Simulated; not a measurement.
A set of 12 reactions (ligand exchange), with CCSD(T)/CBS values in kJ/mol:

| reaction | ΔE |
| --- | --- |
| `C/C(F)=[CH]/[GeH3]` + `CO[SiH2]S` → `CO[SiH2][S][GeH3]` + `C=C(C)F` | -59.9 |
| `[OH][Ga]([OH])[F]` + HCl → `[OH][Ga]([OH])[Cl]` + H–F | -39.0 |
| `[SiH3][GeH2][GeH2][SiH2][GeH3]` + `N=[CH][SnH3]` → `[SiH3]/N=[CH]\[SnH3]` + `[GeH3][SiH2][GeH2][GeH3]` | -7.2 |
| `F[SiH](F)[NH][GeH3]` + `N[SiH](F)Cl` → `F[SiH](Cl)[NH][GeH3]` + `N[SiH](F)F` | -1.1 |
| `[CH3][GeH2][B](O)O` + `CC[TeH]` → `CC[Te]B(O)O` + `[CH3][GeH3]` | -59.9 |
| `C[B](C)[SnH3]` + `N=CS` → `N=C[S][SnH3]` + `CBC` | -61.2 |
| `O[SiH2][GeH2][SH]` + `CN[SiH2]F` → `CN([SiH2]O)[SiH2]F` + `[SH][GeH3]` | -63.9 |
| `[CH3][AlH][SiH2][SbH2]` + H₂Te → `[SbH2][TeH]` + `[CH3][AlH][SiH3]` | -20.1 |
| `CCBS[SiH3]` + `O[SiH3]` → `CCBO[SiH3]` + `[SiH3]S` | -47.8 |
| `C[SiH](Cl)[NH][AlH2]` + `[SiH3]S` → `[AlH2][S][SiH3]` + `C[SiH](N)Cl` | -20.7 |
| `[NH2][Hf]([OH])([OH])[OH]` + CH₃OH → `C[O][Hf]([NH2])([OH])[OH]` + H₂O | -10.1 |
| `C[BH][GeH2][Cl]` + `OC(F)(F)F` → `FC(F)(F)[O][GeH2][Cl]` + `BC` | -30.3 |

Calculated with an electronic-structure code (gas phase, PBE0-D4/def2-TZVP geometries, no zero-point term in ΔE). CCSD(T)/CBS adds triple-zeta CCSD(T) − MP2 to the extrapolated MP2 energy (def2 sets, frozen cores). This one scheme is used for every species. Double bonds are as drawn, so ΔE can hold a change between cis and trans. Functionals use def2-TZVPP. def2 core potentials past Kr. For Ga, Ge, Hf, Sb, Sn, Te outer-core shells are correlated without core-valence functions, which leaves a few kJ/mol of doubt a bond. Scalar relativity is left out up to krypton. One conformer a species, not always the lowest.

(1) Give the mean, mean absolute and largest difference (level minus CCSD(T)/CBS, kJ/mol) for: PBE-D4, r2SCAN-D4, PBE0-D4, ωB97X-V, B2PLYP, r2SCAN, PBE0, MP2/def2-TZVPP, SCS-MP2/def2-TZVPP, CCSD/def2-TZVPP, HF/def2-QZVPP, MP2/def2-QZVPP, SCS-MP2/def2-QZVPP, HF/CBS(def2). (An estimate is asked.)

The largest T1 diagnostic in the set is 0.015, for `[NH2][Hf]([OH])([OH])[OH]` (customary mark 0.02).

CCSD(T)/CBS is a level of theory with its own doubt, and the functionals carry their triple-zeta basis error, so these figures describe this set and don't rank the functionals.

Results:

(1) The calculation gave: 
```json
{"level": "PBE-D4", "mean": "4.7", "mean absolute": "6.0", "largest": "15.9"}
{"level": "r2SCAN-D4", "mean": "0.9", "mean absolute": "2.7", "largest": "5.7"}
{"level": "PBE0-D4", "mean": "2.6", "mean absolute": "4.5", "largest": "11.0"}
{"level": "ωB97X-V", "mean": "0.1", "mean absolute": "2.8", "largest": "7.8"}
{"level": "B2PLYP", "mean": "-1.2", "mean absolute": "4.4", "largest": "-9.9"}
{"level": "r2SCAN", "mean": "0.9", "mean absolute": "2.9", "largest": "6.2"}
{"level": "PBE0", "mean": "2.8", "mean absolute": "4.1", "largest": "13.9"}
{"level": "MP2/def2-TZVPP", "mean": "-1.4", "mean absolute": "3.4", "largest": "-7.5"}
{"level": "SCS-MP2/def2-TZVPP", "mean": "-2.0", "mean absolute": "4.4", "largest": "-12.3"}
{"level": "CCSD/def2-TZVPP", "mean": "0.7", "mean absolute": "3.1", "largest": "6.7"}
{"level": "HF/def2-QZVPP", "mean": "-8.8", "mean absolute": "11.8", "largest": "-40.8"}
{"level": "MP2/def2-QZVPP", "mean": "-2.2", "mean absolute": "3.1", "largest": "-8.2"}
{"level": "SCS-MP2/def2-QZVPP", "mean": "-2.9", "mean absolute": "4.3", "largest": "-11.1"}
{"level": "HF/CBS(def2)", "mean": "-8.9", "mean absolute": "12.0", "largest": "-41.0"}
```

Wall-clock times of runs on species here (2 to 17 atoms): PBE-D4/def2-TZVPP single point (47 runs), 0.2 to 16 s each on 2 to 4 threads, plus one NVIDIA H100 GPU for 7 of the runs; r2SCAN-D4/def2-TZVPP single point (47 runs), 0.45 to 9 s each on 2 to 4 threads, plus one NVIDIA H100 GPU for 7 of the runs; CCSD(T)/def2-QZVPP single point (9 runs), 0.75 to 87 s each on 2 threads, plus one NVIDIA H100 GPU for 4 of the runs; MP2/def2-QZVPP single point (38 runs), 3.8 to 44 s each on 2 to 4 threads, plus one NVIDIA H100 GPU for 7 of the runs; PBE0-D4/def2-TZVP relaxation (47 runs), 0.65 s to 2.6 min each on 2 to 4 threads, plus one NVIDIA H100 GPU for 9 of the runs; PBE0-D4/def2-TZVP vibrational analysis (34 runs), 0.8 s to 5.2 min each on 2 to 4 threads, plus one NVIDIA H100 GPU for 5 of the runs. They ran on various AMD EPYC, Arm Neoverse and Intel Xeon processors (where recorded). Some hosts and some GPUs were shared with other jobs. The program was a development build.
